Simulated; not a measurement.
The numbers below are computed, except where a source is named.
All-electron atom: Hs V in [Rn] 5f14 6d4. Code: a radial shooting solver on a logarithmic mesh with Libxc functionals. Model: scalar-relativistic Kohn-Sham, PBE, spin-unpolarised, spherical densities, point nucleus.

Normalised radial functions P(r) = r R(r), r in bohr:

| r | 5p | 5d | 6p |
|---|---|---|---|
| 0.0004635 | 0.0035 | 0.0000 | 0.0015 |
| 0.0007255 | 0.0071 | 0.0000 | 0.0030 |
| 0.001136 | 0.0140 | 0.0001 | 0.0060 |
| 0.001777 | 0.0276 | 0.0003 | 0.0118 |
| 0.002782 | 0.0538 | 0.0010 | 0.0230 |
| 0.004354 | 0.1024 | 0.0030 | 0.0439 |
| 0.006815 | 0.1869 | 0.0094 | 0.0800 |
| 0.01067 | 0.3152 | 0.0283 | 0.1348 |
| 0.0167 | 0.4594 | 0.0798 | 0.1963 |
| 0.02613 | 0.4974 | 0.2014 | 0.2119 |
| 0.0409 | 0.2061 | 0.4197 | 0.0860 |
| 0.06453 | -0.4419 | 0.6215 | -0.1911 |
| 0.101 | -0.6241 | 0.3826 | -0.2604 |
| 0.1581 | 0.4228 | -0.4880 | 0.1960 |
| 0.2474 | 0.8487 | -0.7774 | 0.3218 |
| 0.3873 | -0.9034 | 0.5840 | -0.4519 |
| 0.6061 | -1.5298 | 1.4811 | -0.2166 |
| 0.9487 | -0.4856 | 0.7376 | 0.9154 |
| 1.485 | -0.0361 | 0.1135 | 0.8767 |
| 2.324 | -0.0004 | 0.0042 | 0.2484 |
| 3.638 | 0.0000 | 0.0000 | 0.0186 |
| 5.694 | 0.0000 | 0.0000 | 0.0002 |

5p: eigenvalue -452.51 eV, 3 radial nodes at r = 0.0480, 0.137, 0.317 bohr, <r> = 0.560 bohr, 90 % of the charge inside 0.793 bohr. 5d: eigenvalue -261.34 eV, 2 radial nodes at r = 0.126, 0.332 bohr, <r> = 0.637 bohr, 90 % of the charge inside 0.919 bohr. 6p: eigenvalue -89.412 eV, 4 radial nodes at r = 0.0478, 0.135, 0.304, 0.658 bohr, <r> = 1.27 bohr, 90 % of the charge inside 1.82 bohr.

The run behind this needed 0.27 s of wall time on one thread (processor not recorded).
